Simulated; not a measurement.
Several starts with the same atoms were relaxed. AlF(OH)2. Multiplicity 1 throughout.

Calculation: PBE0/def2-TZVP, restricted.

```csv
,start,first stationary point,final structure,point group,ΔE (kcal/mol)
A,"pyramidal, angles summing to 284°",minimum,"same bonds, trigonal planar; against C: another conformation, F–Al–O–H torsions 0° against 0/180°",C2v,0.2
B,"T-shaped, trans F/O",minimum,"same bonds, trigonal planar",Cs,0.0
C,"T-shaped, trans O/O",minimum,"same bonds, trigonal planar",Cs,0.0
D,trigonal planar,minimum,"same bonds, trigonal planar; against C: another conformation, H–O–Al–O torsions 180° against 0/180°",C2v,0.2
```

ΔE is the electronic energy of the final structure above the lowest one found. Bonds are judged by distance (1.2 times the sum of covalent radii, 1.32 for bridging hydrogen, 1.5 where pieces are held stiffly; atoms across a flat four-ring of two O, N, S or halogen bridges, and doubly bridged s-block atoms, are not joined). A few starts can't show that the lowest structure is among them.
